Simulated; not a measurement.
Harmonic frequencies (cm⁻¹) at PBE0-D4/def2-TZVP from the program: 61, 113, 118, 241, 297, 316, 381, 387, 436, 514, 523, 549, 565, 620, 1552, 1557, 3530, 3530, 3613, 3614, 4005.

Each molecule was computed in one conformer, which needn't be the lowest.

Which molecule is it?
A. `[CH3][Y]([CH3])[Cl]`
B. `[CH3][Y]([OH])[F]`
C. `[CH3][Y]([Cl])[Cl]`
D. `[NH2][Y]([NH2])[OH]`

D.

Wall times of runs on species here: PBE0-D4/def2-TZVP vibrational analysis (4 runs), 42 to 95 s each. They ran on 2 to 4 threads of Arm Neoverse V1 or Arm Neoverse V2 (where recorded). Some shared hosts; development build.
